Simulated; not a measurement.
Reactions of `CO[SiH2]N[SiH3]`.

Calculated with an electronic-structure code (gas phase, PBE0-D4/def2-TZVP geometries, no zero-point term in ΔE). CCSD(T)/CBS adds triple-zeta CCSD(T) − MP2 to the extrapolated MP2 energy (def2 sets, frozen cores). This one scheme is used for every species. def2 core potentials past Kr. For In outer-core shells are correlated without core-valence functions, which leaves a few kJ/mol of doubt a bond. Each species was taken in one conformer, which may not be the lowest.

```csv
reaction,CCSD(T)/CBS(def2) (kJ/mol)
`CO[SiH2]N[SiH3]` + `N=C=S` → `CN=C=S` + `O[SiH2]N[SiH3]`,-42
`CO[SiH2]N[SiH3]` + CH₄ → `CO[SiH2]C` + `N[SiH3]`,?
`CO[SiH2]N[SiH3]` + `BC(F)[SiH3]` → `BC(F)[SiH2][SiH3]` + `CO[SiH2]N`,?
`CO[SiH2]N[SiH3]` → `CO[SiH2]N` + `[SiH2]`,287
`CO[SiH2]N[SiH3]` + CH₃OH → `CO[SiH2]OC` + `N[SiH3]`,-37
`CO[SiH2]N[SiH3]` + H₂ → `[SiH3]N[SiH3]` + CH₃OH,90
`CO[SiH2]N[SiH3]` + `C[CH2][InH][OH]` → `C[CH2][InH][O][SiH3]` + `CO[SiH2]N`,?
`CO[SiH2]N[SiH3]` → `C[SiH2]O[SiH2]N`,-158
`CO[SiH2]N[SiH3]` → `N[SiH3]` + `CO[SiH]`,255
`CO[SiH2]N[SiH3]` + H–F → `CO[SiH2]F` + `N[SiH3]`,-77
```

(1) Fill in the missing values. (Estimate.)

Largest T1 diagnostic: 0.019, for `N=C=S`.

Answers

(1) Computed: `CO[SiH2]N[SiH3]` + CH₄ → `CO[SiH2]C` + `N[SiH3]`: +79.1 kJ/mol; `CO[SiH2]N[SiH3]` + `BC(F)[SiH3]` → `BC(F)[SiH2][SiH3]` + `CO[SiH2]N`: +50.2 kJ/mol; `CO[SiH2]N[SiH3]` + `C[CH2][InH][OH]` → `C[CH2][InH][O][SiH3]` + `CO[SiH2]N`: -62.1 kJ/mol.

Wall-clock times of runs on species here: PBE0-D4/def2-TZVP vibrational analysis (17 runs), 0.15 s to 3.4 min each. They ran on 2 to 4 threads of various AMD EPYC, Arm Neoverse and Intel Xeon processors (where recorded), plus one NVIDIA H100 GPU for one of the runs. Some shared hosts and GPUs; development build.
